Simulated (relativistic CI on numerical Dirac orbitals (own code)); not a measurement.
## Electric-dipole transitions in At LII

Method of calculation: Dirac-Coulomb-Breit CI, orbitals from a KLI potential per configuration, model QED, unscaled Slater integrals (own radial code, finite nucleus).

Configuration list (outside the closed core [Ar] 3d10): 4s2 4p4, 4s 4p5, 4s2 4p3 4d, 4p6, 4s2 4p3 4f, 4s 4p4 4d, 4s 4p4 4f, 4p5 4d, 4s2 4p2 4d 4f, 4s 4p3 4d2, 4p5 4f, 4s 4p3 4f2, 4p4 4d 4f, 4s2 4p3 5s, 4p5 5s, 4s2 4p3 5p, 4s2 4p2 4f 5s, 4s 4p3 4d 5s, 4s2 4p3 5d, 4s 4p4 5s, 4s2 4p3 5f, 4s 4p4 5p, 4s2 4p3 5g, 4p4 4f 5s, 4s 4p4 5d, 4s 4p4 5f, 4s2 4p3 6s, 4s2 4p2 4d2, 4s2 4p 4d3, 4s2 4p 4d2 4f, 4s 4p2 4d3, 4s 4p2 4d2 4f, 4s2 4p 4d2 5s, 4s2 4p2 4f2, 4s2 4p 4d 4f2, 4s2 4p 4f3, 4s 4p2 4d 4f2, 4s 4p2 4f3, 4s2 4p 4f2 5s, 4s2 4p2 5s2, 4s2 4p 4d 5s2, 4s2 4p 4f 5s2, 4s 4p2 4d 5s2, 4s 4p2 4f 5s2. Double excitations out of closed p, d and f shells are left out; levels of such configurations are missing from the list, as are those of other unlisted configurations, and high levels can miss mixing partners. These lack a partner that the ground configuration has and come out too high: 4s2 4p3 5p, 4s2 4p3 5d, 4s 4p4 5s, 4s2 4p3 5f, 4s 4p4 5p.

```
λ vac (Å)                  Lower                   Upper   A (s⁻¹)        gf  Branching (%)
   29.202   4s2 4p3 4d 3D°_2 [3]   4s2 4p2 4d2 3D_1 [89]  3.57e+12  1.37e+00           50.9
   29.519   4s2 4p3 4d 3F°_3 [7]   4s2 4p2 4d2 3F_3 [91]  5.86e+12  5.36e+00           89.7
   29.546   4s2 4p3 4d 3F°_3 [7]   4s2 4p2 4d2 3D_2 [90]  4.08e+12  2.67e+00           69.5
   29.564  4s2 4p3 4d 3D°_3 [11]  4s2 4p2 4d2 3P_2 [143]  3.80e+12  2.49e+00           77.6
   29.606   4s2 4p3 4d 3D°_2 [3]   4s2 4p2 4d2 3F_2 [88]  2.48e+12  1.63e+00           61.3
   29.625   4s2 4p3 4d 3F°_4 [9]  4s2 4p2 4d2 3D_3 [119]  4.73e+12  4.35e+00           98.7
   29.852  4s2 4p2 4d2 1G_4 [35]  4s2 4p 4d3 3H°_4 [348]  4.53e+12  5.45e+00           82.6
   29.886       4s2 4p4 3P_2 [1]   4s2 4p3 4d 3S°_1 [26]  5.13e+12  2.06e+00           99.2
   29.902   4s2 4p3 4d 3F°_4 [9]  4s2 4p2 4d2 3F_4 [114]  4.71e+12  5.69e+00           97.9
   30.009  4s2 4p3 4d 3D°_2 [10]  4s2 4p2 4d2 1F_3 [118]  3.75e+12  3.54e+00           95.3
   30.011       4s2 4p4 3P_2 [1]   4s2 4p3 4d 3P°_2 [25]  4.55e+12  3.07e+00          100.0
   30.027   4s2 4p3 4d 3F°_4 [9]  4s2 4p2 4d2 3G_5 [112]  3.66e+12  5.44e+00           99.8
   30.043       4s2 4p4 1S_0 [2]   4s2 4p3 4d 3D°_1 [27]  4.48e+12  1.82e+00           97.2
   30.131       4s2 4p4 3P_2 [1]   4s2 4p3 4d 3D°_3 [24]  3.97e+12  3.78e+00          100.0
   30.267  4s2 4p3 4d 3G°_5 [32]  4s2 4p2 4d2 3H_6 [327]  2.77e+12  4.95e+00          100.0
   30.524       4s2 4p4 1D_2 [8]   4s2 4p3 4d 1F°_3 [86]  3.15e+12  3.08e+00          100.0
   30.756  4s2 4p3 4d 3D°_3 [24]  4s2 4p2 4d2 3G_4 [286]  3.35e+12  4.27e+00           52.7
   30.781  4s2 4p3 4d 3D°_3 [11]  4s2 4p2 4d2 3F_4 [122]  2.26e+12  2.89e+00           78.9
   31.299   4s2 4p3 4d 3D°_2 [3]   4s2 4p2 4d2 5G_3 [77]  1.43e+12  1.47e+00           89.6
   31.420   4s2 4p3 4d 3F°_3 [7]   4s2 4p2 4d2 3H_4 [80]  1.24e+12  1.65e+00           98.5
   35.202   4s2 4p3 4d 3D°_2 [3]     4s 4p4 4d 3G_3 [65]  1.05e+12  1.37e+00           43.7
   35.711   4s2 4p3 4d 3F°_3 [7]     4s 4p4 4d 3G_3 [65]  1.27e+12  1.70e+00           52.7
   35.743  4s2 4p2 4d2 3F_2 [19]  4s 4p3 4d2 3G°_3 [202]  2.80e+12  3.76e+00           96.2
   37.667       4s2 4p4 3P_2 [1]       4s 4p5 3P°_2 [13]  9.50e+11  1.01e+00           96.2
   43.398  4s2 4p3 4d 3G°_4 [20]   4s2 4p3 4f 3H_5 [150]  1.87e+12  5.80e+00           98.1
   46.656       4s2 4p4 3P_1 [4]   4s2 4p3 4d 3P°_2 [43]  9.43e+11  1.54e+00           54.9
   47.322      4s 4p5 3P°_2 [13]     4s 4p4 4d 3D_3 [79]  1.05e+12  2.47e+00           49.4
   48.020       4s2 4p4 1D_2 [8]   4s2 4p3 4d 1F°_3 [42]  1.20e+12  2.90e+00           97.0
   48.746       4s2 4p4 3P_2 [1]   4s2 4p3 4d 3D°_3 [11]  9.15e+11  2.28e+00          100.0
   50.111  4s2 4p3 4d 3D°_3 [11]    4s2 4p3 4f 3F_4 [53]  9.11e+11  3.09e+00           78.6
```

Terms are leading LS components. Brackets give the number of a level in order of energy, since labels repeat. The list gives strong lines, with weight on those to low levels, without lines whose two gauges differ by over a factor of 2.5, among the lowest 400 of 11239 levels, so that lines to higher ones, which can be the strongest, are missing. Levels whose partners in the same complex of configurations lie outside the list can be far off, and so can their lines. Rates are taken at the computed energies, electric ones in the length gauge.

At this charge energies of transitions that change n are usually good to better than 1 %, and those within a shell (Δn = 0) to a few per cent.

LS names give the leading component of a level, which can be under half, so a name can repeat, a term be missing and a line seem to break the LS rules.

Cost: the run behind this took 25 s of wall time on one thread of Arm Neoverse V1. The host was shared, so the time is rough.
